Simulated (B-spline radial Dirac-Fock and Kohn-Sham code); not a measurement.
**Scattering functions of Ir⁶⁺**

System: Ir⁶⁺, [Xe] 4f14 5d3, inside a Watson sphere of charge -6 and radius 1.6 Å (a model of the Madelung potential; inside it an electron's potential energy is raised by 54.0 eV).

Input of the calculation (task.json; shells as n, l, electrons):

```json
{"items": [{
  "Z": 77,
  "q": 6,
  "cfg": [[1, 0, 2], [2, 0, 2], [2, 1, 6], [3, 0, 2], [3, 1, 6], [3, 2, 10], [4, 0, 2], [4, 1, 6], [4, 2, 10], [4, 3, 14], [5, 0, 2], [5, 1, 6], [5, 2, 3]],
  "A": 193,
  "rrms": 5.4032,
  "watson": [-6, 1.6],
  "do": ["scatter"],
  "s": [0.0, 0.03, 0.04, 0.05, 0.06, 0.08, 0.1, 0.12, 0.14, 0.17, 0.21, 0.26, 0.32, 0.39, 0.47, 0.58, 0.7, 0.86, 1.05, 1.28, 1.57, 1.92, 2.34],
  "pz": [0, 0.1, 0.2, 0.3, 0.4, 0.5, 0.6, 0.8, 1.0, 1.2, 1.4, 1.6, 1.8, 2.0, 2.5, 3.0, 4.0, 5.0, 7.0, 10.0, 15.0, 20.0, 30.0, 40.0, 60.0, 100.0],
  "hv_scatter": [1000, 5000, 8047.8, 10000, 20000, 30000, 100000, 1000000]
}]}
```

Launch: `python xray_run.py task.json out`

These are calculated numbers from an atomic code on a B-spline grid; the model is Dirac-Fock densities. f₀ is the Fourier transform of the spherical electron density, S the Waller-Hartree incoherent function, and s = sin θ/λ.

| s (Å⁻¹) | f₀ | S |
| --- | --- | --- |
| 0 | 71.000 | 0.000 |
| 0.03 | 70.824 | 0.172 |
| 0.04 | 70.688 | 0.303 |
| 0.05 | 70.514 | 0.470 |
| 0.06 | 70.303 | 0.671 |
| 0.08 | 69.774 | 1.167 |
| 0.1 | 69.110 | 1.772 |
| 0.12 | 68.322 | 2.468 |
| 0.14 | 67.423 | 3.235 |
| 0.17 | 65.896 | 4.477 |
| 0.21 | 63.601 | 6.221 |
| 0.26 | 60.473 | 8.422 |
| 0.32 | 56.588 | 10.993 |
| 0.39 | 52.170 | 13.861 |
| 0.47 | 47.522 | 16.969 |
| 0.58 | 41.972 | 20.883 |
| 0.7 | 36.896 | 24.578 |
| 0.86 | 31.312 | 28.713 |
| 1.05 | 26.035 | 32.920 |
| 1.28 | 21.345 | 37.383 |
| 1.57 | 17.577 | 42.287 |
| 1.92 | 14.892 | 47.220 |
| 2.34 | 12.572 | 51.655 |

f₀ starts at the number of electrons, 71, and has fallen to half at s ≈ 0.74 Å⁻¹. The sum of ⟨r²⟩ over the electrons is 26.62 bohr².
